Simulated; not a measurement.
A saddle search that did not converge.

in.yaml

```yaml
crystal:
  periodic: [false, false, false]
  atoms:
    - {symbol: Al, position_ang: [-0.758270, -0.523238, 0.825697]}
    - {symbol: F, position_ang: [-1.229700, -0.612951, -1.226637]}
    - {symbol: O, position_ang: [0.727191, 0.216805, 1.061375]}
    - {symbol: C, position_ang: [0.887208, 0.540159, -0.375901]}
    - {symbol: H, position_ang: [-0.185812, 0.002653, -1.072721]}
    - {symbol: Cl, position_ang: [-2.227928, -1.358837, 2.000913]}
    - {symbol: H, position_ang: [1.833945, 0.100003, -0.729103]}
    - {symbol: H, position_ang: [0.953366, 1.635306, -0.483623]}
basis:
  gaussian: {orbitals: def2-SVP}
hamiltonian: {xc: pbe0, dispersion: d4}
saddle:
  f_tol: 0.04
  max_steps: 70
  order_check: false
  mode_guess:
    - [0.9396, 0.5053, 0.4509]
    - [0.6308, 0.4614, -0.8477]
    - [0.0000, 0.0000, 0.0000]
    - [0.0573, -0.0754, 1.0249]
    - [-1.6277, -0.8912, -0.6281]
    - [0.0000, 0.0000, 0.0000]
    - [0.0000, 0.0000, 0.0000]
    - [0.0000, 0.0000, 0.0000]
```

An equivalent command:

```bash
dft run in.yaml --threads 4 --pin off --events-out ev --progress --plain
```

What the program printed:

```
Functional definition: PBE0
  name "PBE0"
  cite "Adamo & Barone, J. Chem. Phys. 110, 6158 (1999) doi:10.1063/1.478522"
  cite "Perdew, Burke & Ernzerhof, Phys. Rev. Lett. 77, 3865 (1996) doi:10.1103/PhysRevLett.77.3865"
  parent pbe
  parameter a = 0.25
  parameter kappa = 0.804
  parameter beta = 0.06672455060314922
  exchange = (1 - a)*pbe_x(kappa = kappa, mu = beta*pi^2/3) + a*exact_x
  correlation = pbe_c(beta = beta)
953 factors; integrals over basis functions are off by at most 3.8e-4 eV
mean field evaluation 1: about -24941.2021 eV, gradient 5.4e1 eV
mean field evaluation 2: about -24923.6886 eV, gradient 1.1e2 eV
mean field evaluation 4: about -24947.0910 eV, gradient 5.7e0 eV
mean field evaluation 8: about -24947.1661 eV, gradient 6.5e-1 eV
mean field evaluation 16: about -24947.1669 eV, gradient 6.0e-5 eV
mean field -24947.16692870 eV, -916.7914748325 hartree, gradient 6.0e-5 eV, S^2 0.000000; 0 other end points of the search recorded, 0 dependent functions left out
the calculation of the forces begins
reference -24947.16695649 eV, -916.7914758539 hartree; 28, 28 occupied and 65, 65 virtual orbitals, 953 factors
these checks for a lower state are left out or cut short: stability, starts, cluster_reference, orbital_swaps, neighbouring_geometries, increment
953 factors; integrals over basis functions are off by at most 3.8e-4 eV
mean field -24947.11602636 eV, -916.7896042061 hartree, gradient 1.6e-6 eV, S^2 0.000000; 0 other end points of the search recorded, 0 dependent functions left out
the calculation of the forces begins
reference -24947.11605414 eV, -916.7896052271 hartree; 28, 28 occupied and 65, 65 virtual orbitals, 953 factors
these checks for a lower state are left out or cut short: stability, starts, cluster_reference, orbital_swaps, neighbouring_geometries, increment
953 factors; integrals over basis functions are off by at most 3.8e-4 eV
mean field -24947.11999430 eV, -916.7897500251 hartree, gradient 2.2e-6 eV, S^2 0.000000; 0 other end points of the search recorded, 0 dependent functions left out
the calculation of the forces begins
reference -24947.12002209 eV, -916.7897510463 hartree; 28, 28 occupied and 65, 65 virtual orbitals, 953 factors
saddle step   1: F+E_penalty+E_count = -24947.29670797 eV  max|allowed force component| = 3.163e0 eV/Å  curvature = -6.4445 eV/Å²  mode residual = 8.18e0 eV/Å²  Δτ_max = 0.0000 Å  (1 rotations, 3 force calls, 67 SCF iters)  cluster: 3 rotations left out, max|force component along them| = 1.427e-7 eV/Å
saddle step   2: F+E_penalty+E_count = -24946.60534681 eV  max|allowed force component| = 2.126e0 eV/Å  curvature = -8.8344 eV/Å²  mode residual = 4.75e0 eV/Å²  Δτ_max = 0.2000 Å  (1 rotations, 3 force calls, 75 SCF iters)  cluster: 3 rotations left out, max|force component along them| = 9.589e-8 eV/Å
saddle step   3: F+E_penalty+E_count = -24946.54688373 eV  max|allowed force component| = 1.254e0 eV/Å  curvature = -4.4215 eV/Å²  mode residual = 3.12e0 eV/Å²  Δτ_max = 0.2000 Å  (1 rotations, 3 force calls, 61 SCF iters)  cluster: 3 rotations left out, max|force component along them| = 2.464e-7 eV/Å
saddle step   4: F+E_penalty+E_count = -24946.62889587 eV  max|allowed force component| = 1.086e0 eV/Å  curvature = -0.8485 eV/Å²  mode residual = 1.70e0 eV/Å²  Δτ_max = 0.0696 Å  (1 rotations, 3 force calls, 64 SCF iters)  cluster: 3 rotations left out, max|force component along them| = 2.769e-7 eV/Å
saddle step   5: F+E_penalty+E_count = -24946.62986679 eV  max|allowed force component| = 6.445e-1 eV/Å  curvature = -0.1165 eV/Å²  mode residual = 1.61e0 eV/Å²  Δτ_max = 0.0749 Å  (1 rotations, 3 force calls, 61 SCF iters)  cluster: 3 rotations left out, max|force component along them| = 3.819e-7 eV/Å
saddle step   6: F+E_penalty+E_count = -24946.62222118 eV  max|allowed force component| = 8.788e-1 eV/Å  curvature = -0.2615 eV/Å²  mode residual = 1.39e0 eV/Å²  Δτ_max = 0.0954 Å  (1 rotations, 3 force calls, 59 SCF iters)  cluster: 3 rotations left out, max|force component along them| = 3.720e-7 eV/Å
[...]
saddle step  48: F+E_penalty+E_count = -24946.17375274 eV  max|allowed force component| = 6.483e-2 eV/Å  curvature = -0.0198 eV/Å²  mode residual = 1.21e-1 eV/Å²  Δτ_max = 0.0478 Å  (1 rotations, 4 force calls, 72 SCF iters)  cluster: 3 rotations left out, max|force component along them| = 7.964e-8 eV/Å
saddle step  49: F+E_penalty+E_count = -24946.17261318 eV  max|allowed force component| = 6.373e-2 eV/Å  curvature = -0.0159 eV/Å²  mode residual = 1.37e-1 eV/Å²  Δτ_max = 0.0479 Å  (1 rotations, 4 force calls, 67 SCF iters)  cluster: 3 rotations left out, max|force component along them| = 9.252e-8 eV/Å
saddle step  50: F+E_penalty+E_count = -24946.17159023 eV  max|allowed force component| = 6.254e-2 eV/Å  curvature = -0.0165 eV/Å²  mode residual = 2.88e-1 eV/Å²  Δτ_max = 0.0480 Å  (1 rotations, 4 force calls, 67 SCF iters)  cluster: 3 rotations left out, max|force component along them| = 9.480e-8 eV/Å
saddle step  51: F+E_penalty+E_count = -24946.17076287 eV  max|allowed force component| = 6.112e-2 eV/Å  curvature = -0.0140 eV/Å²  mode residual = 1.59e-1 eV/Å²  Δτ_max = 0.0480 Å  (1 rotations, 4 force calls, 71 SCF iters)  cluster: 3 rotations left out, max|force component along them| = 9.001e-8 eV/Å
saddle step  52: F+E_penalty+E_count = -24946.17001885 eV  max|allowed force component| = 5.855e-2 eV/Å  curvature = -0.0137 eV/Å²  mode residual = 1.16e-1 eV/Å²  Δτ_max = 0.0482 Å  (1 rotations, 4 force calls, 67 SCF iters)  cluster: 3 rotations left out, max|force component along them| = 8.569e-8 eV/Å
saddle step  53: F+E_penalty+E_count = -24946.16935465 eV  max|allowed force component| = 5.489e-2 eV/Å  curvature = -0.0102 eV/Å²  mode residual = 9.99e-2 eV/Å²  Δτ_max = 0.0481 Å  (1 rotations, 4 force calls, 68 SCF iters)  cluster: 3 rotations left out, max|force component along them| = 8.829e-8 eV/Å
saddle step  54: F+E_penalty+E_count = -24946.16874947 eV  max|allowed force component| = 5.287e-2 eV/Å  curvature = -0.0101 eV/Å²  mode residual = 9.37e-2 eV/Å²  Δτ_max = 0.0483 Å  (0 rotations, 3 force calls, 51 SCF iters)  cluster: 3 rotations left out, max|force component along them| = 8.666e-8 eV/Å
saddle step  55: F+E_penalty+E_count = -24946.16819353 eV  max|allowed force component| = 5.119e-2 eV/Å  curvature = -0.0067 eV/Å²  mode residual = 8.82e-2 eV/Å²  Δτ_max = 0.0483 Å  (1 rotations, 4 force calls, 67 SCF iters)  cluster: 3 rotations left out, max|force component along them| = 8.674e-8 eV/Å
saddle step  56: F+E_penalty+E_count = -24946.16768771 eV  max|allowed force component| = 4.985e-2 eV/Å  curvature = -0.0074 eV/Å²  mode residual = 1.13e-1 eV/Å²  Δτ_max = 0.0485 Å  (1 rotations, 4 force calls, 68 SCF iters)  cluster: 3 rotations left out, max|force component along them| = 8.644e-8 eV/Å
saddle step  57: F+E_penalty+E_count = -24946.16722959 eV  max|allowed force component| = 4.871e-2 eV/Å  curvature = -0.0043 eV/Å²  mode residual = 8.07e-2 eV/Å²  Δτ_max = 0.0484 Å  (0 rotations, 3 force calls, 52 SCF iters)  cluster: 3 rotations left out, max|force component along them| = 8.742e-8 eV/Å
saddle step  58: F+E_penalty+E_count = -24946.16680645 eV  max|allowed force component| = 4.760e-2 eV/Å  curvature = -0.0049 eV/Å²  mode residual = 8.84e-2 eV/Å²  Δτ_max = 0.0485 Å  (1 rotations, 4 force calls, 68 SCF iters)  cluster: 3 rotations left out, max|force component along them| = 8.690e-8 eV/Å
saddle step  59: F+E_penalty+E_count = -24946.16641669 eV  max|allowed force component| = 4.655e-2 eV/Å  curvature = -0.0025 eV/Å²  mode residual = 1.05e-1 eV/Å²  Δτ_max = 0.0485 Å  (1 rotations, 4 force calls, 69 SCF iters)  cluster: 3 rotations left out, max|force component along them| = 8.758e-8 eV/Å
saddle step  60: F+E_penalty+E_count = -24946.16605803 eV  max|allowed force component| = 4.553e-2 eV/Å  curvature = -0.0032 eV/Å²  mode residual = 8.94e-2 eV/Å²  Δτ_max = 0.0486 Å  (0 rotations, 3 force calls, 53 SCF iters)  cluster: 3 rotations left out, max|force component along them| = 8.745e-8 eV/Å
saddle step  61: F+E_penalty+E_count = -24946.16572278 eV  max|allowed force component| = 4.460e-2 eV/Å  curvature = -0.0009 eV/Å²  mode residual = 8.53e-2 eV/Å²  Δτ_max = 0.0486 Å  (1 rotations, 4 force calls, 68 SCF iters)  cluster: 3 rotations left out, max|force component along them| = 8.833e-8 eV/Å
saddle step  62: F+E_penalty+E_count = -24946.16541417 eV  max|allowed force component| = 4.374e-2 eV/Å  curvature = -0.0021 eV/Å²  mode residual = 1.02e-1 eV/Å²  Δτ_max = 0.0487 Å  (1 rotations, 4 force calls, 68 SCF iters)  cluster: 3 rotations left out, max|force component along them| = 8.821e-8 eV/Å
saddle step  63: F+E_penalty+E_count = -24946.16512978 eV  max|allowed force component| = 4.289e-2 eV/Å  curvature = +0.0002 eV/Å²  mode residual = 9.49e-2 eV/Å²  Δτ_max = 0.0486 Å  (0 rotations, 3 force calls, 53 SCF iters)  cluster: 3 rotations left out, max|force component along them| = 8.898e-8 eV/Å
saddle step  64: F+E_penalty+E_count = -24946.16486351 eV  max|allowed force component| = 4.215e-2 eV/Å  curvature = -0.0010 eV/Å²  mode residual = 8.60e-2 eV/Å²  Δτ_max = 0.0488 Å  (1 rotations, 4 force calls, 74 SCF iters)  cluster: 3 rotations left out, max|force component along them| = 8.886e-8 eV/Å
saddle step  65: F+E_penalty+E_count = -24946.16461306 eV  max|allowed force component| = 4.144e-2 eV/Å  curvature = +0.0007 eV/Å²  mode residual = 9.81e-2 eV/Å²  Δτ_max = 0.0487 Å  (1 rotations, 4 force calls, 68 SCF iters)  cluster: 3 rotations left out, max|force component along them| = 8.945e-8 eV/Å
saddle step  66: F+E_penalty+E_count = -24946.16437945 eV  max|allowed force component| = 4.076e-2 eV/Å  curvature = -0.0005 eV/Å²  mode residual = 1.12e-1 eV/Å²  Δτ_max = 0.0488 Å  (1 rotations, 4 force calls, 68 SCF iters)  cluster: 3 rotations left out, max|force component along them| = 8.956e-8 eV/Å
saddle step  67: F+E_penalty+E_count = -24946.16416434 eV  max|allowed force component| = 4.006e-2 eV/Å  curvature = +0.0011 eV/Å²  mode residual = 8.51e-2 eV/Å²  Δτ_max = 0.0488 Å  (0 rotations, 3 force calls, 53 SCF iters)  cluster: 3 rotations left out, max|force component along them| = 8.899e-8 eV/Å
saddle search: the rotation starts from a random direction (saddle.seed = 0)
saddle step  68: F+E_penalty+E_count = -24946.16396035 eV  max|allowed force component| = 3.945e-2 eV/Å  curvature = -0.0138 eV/Å²  mode residual = 5.15e-2 eV/Å²  Δτ_max = 0.0488 Å  (19 rotations, 27 force calls, 417 SCF iters)  cluster: 3 rotations left out, max|force component along them| = 8.892e-8 eV/Å
Error: the saddle search stopped after 68 steps at a force within `saddle.f_tol`, on a geometry that it can call neither a saddle nor a minimum. The deciding curvature is -0.014 ± 0.585 eV/Å² (`saddle.curvature_tol` = 5.0e-2) with a residual of 5.15e-2 eV/Å² (`saddle.rotation.residual_tol` = 1.0e-1); the other curvature read beside it is +0.000 ± 0.011 eV/Å². A curvature within its tolerance of zero comes of noisy forces (tighten `saddle.dr2_threshold` and, under a hybrid functional on plane waves, `saddle.exx_energy_threshold`; in a Gaussian basis set `accuracy: high`), of a flat stretch of a valley (tighten `saddle.f_tol`), or of solves that end off the electron count, as they can under `cold` smearing where the levels leave a gap (set `scf.occupations.method` to `fixed`, `gaussian`, `fermi_dirac` or, not under a hybrid functional, `methfessel_paxton`). For a residual above its tolerance raise `saddle.rotation.max_rotations` and `saddle.rotation.max_unguided_rotations`, or loosen `saddle.rotation.residual_tol` where the forces' noise keeps it out of reach. The ± is a reading's asymmetry, taken as the error of a positive curvature. Such a curvature stays undecided where it or the other curvature read, less its own ±, is not over `saddle.curvature_tol`. A negative one must be confirmed at half of `saddle.amplitude`, with the atoms moved between the exchange–correlation grid's points (not under `hamiltonian.xc: hf`) and by an estimate at the nearby stationary point. Where `saddle.amplitude` is far under its default, raise it towards the default first. Otherwise see `saddle.amplitude`. From 52 of its steps this search moved with no negative curvature along its mode to follow. A search started from a geometry of this one does not count those moves and, where it converges, warns only of its own
F+E_penalty+E_count at the last step = -24946.16396035 eV
to start another search from the last step: its geometry and its mode (saddle.mode_guess, Cartesian):
  atoms:
    - { symbol: Al, position_ang: [0.18060057, 0.05815539, 1.81634274] }
    - { symbol: F, position_ang: [-3.05727955, -1.80059142, -3.78711270] }
    - { symbol: O, position_ang: [1.71238943, 0.70067619, 2.22533728] }
    - { symbol: C, position_ang: [1.51199429, 0.87357158, 0.76407175] }
    - { symbol: H, position_ang: [-2.61159628, -1.18347233, -4.30368254] }
    - { symbol: Cl, position_ang: [-1.44969391, -0.88297811, 2.68158401] }
    - { symbol: H, position_ang: [2.23287177, 0.30662463, 0.15484734] }
    - { symbol: H, position_ang: [1.48071368, 1.92791408, 0.44861212] }
  mode_guess:
    - [0.01570821, -0.00309769, -0.08392808]
    - [-0.16174569, 0.26020934, 0.36308762]
    - [-0.03487758, -0.00807624, 0.11581824]
    - [0.11615284, 0.07513010, 0.10425719]
    - [-0.21647512, -0.43869538, -0.50678465]
    - [-0.04576176, -0.09757207, -0.29976070]
    - [0.18628698, 0.11872472, 0.14525073]
    - [0.14071212, 0.09337721, 0.16205966]


[the SCF lines of later steps are left out]
```

The lines “mean field evaluation” count trial sets of orbitals through the whole run, from several starts and some on an approximate energy, so they need not fall steadily or lie above the final value.

Hardware: 4 CPU threads, shared host. Wall time about 3.7 min.
